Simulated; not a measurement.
Vertical ionisation energy (eV) of eight silicon and germanium compounds: PBE beside CAM-B3LYP, computed with an electronic-structure code for isolated molecules in the bases named; differences from unrounded values. The eight are the first of their class met in an unordered collection, after screening for sound electronic states; none was chosen by its value. Functionals give these values as differences of separate SCF runs (ΔSCF), EOM-CCSD as a root; each molecule has one DFT geometry for both levels.

```csv
molecule,basis,CAM-B3LYP
"C2H4FNOSi, SMILES FC[SiH2]N=C=O",def2-SVPD,10.83
"ClFH₄SSi₂, SMILES S([SiH2]Cl)[SiH2]F",def2-SVPD,10.32
"H6OSeSi2, SMILES [SiH3]O[Se][SiH3]",def2-SVPD,9.04
"CH₉NO₂Si₂, SMILES O[SiH](O)CN[SiH3]",def2-SVPD,9.20
"(2R)-1-silyloxypropan-2-ol (C3H10O2Si), SMILES C[C@@H](O)CO[SiH3]",def2-SVPD,10.23
"CH7FOSi3, SMILES F[SiH2][C@H]1O[SiH2][SiH2]1",def2-SVPD,9.70
"(1-methylcyclobutyl)silane (C5H12Si), SMILES CC1([SiH3])CCC1",def2-SVPD,9.74
"Ge(SiH3)2 (GeH6Si2), SMILES [SiH3][Ge][SiH3] (connectivity only; charge and spin as stated), neutral, multiplicity 1",def2-SVPD,8.51
```

Estimate the PBE values and say how PBE differs from CAM-B3LYP over the set. (An estimate is asked for; the answer gives what the named calculation found.)


| molecule | PBE | difference |
|---|---|---|
| C2H4FNOSi, SMILES FC[SiH2]N=C=O | 10.04 | -0.79 |
| ClFH₄SSi₂, SMILES S([SiH2]Cl)[SiH2]F | 10.05 | -0.28 |
| H6OSeSi2, SMILES [SiH3]O[Se][SiH3] | 8.74 | -0.30 |
| CH₉NO₂Si₂, SMILES O[SiH](O)CN[SiH3] | 8.77 | -0.44 |
| (2R)-1-silyloxypropan-2-ol (C3H10O2Si), SMILES C[C@@H](O)CO[SiH3] | 9.33 | -0.89 |
| CH7FOSi3, SMILES F[SiH2][C@H]1O[SiH2][SiH2]1 | 9.16 | -0.53 |
| (1-methylcyclobutyl)silane (C5H12Si), SMILES CC1([SiH3])CCC1 | 9.26 | -0.48 |
| Ge(SiH3)2 (GeH6Si2), SMILES [SiH3][Ge][SiH3] (connectivity only; charge and spin as stated), neutral, multiplicity 1 | 8.36 | -0.15 |
PBE lies below CAM-B3LYP in 8 and above it in 0 of the eight; the mean signed difference is -0.48 and the largest -0.89 eV.
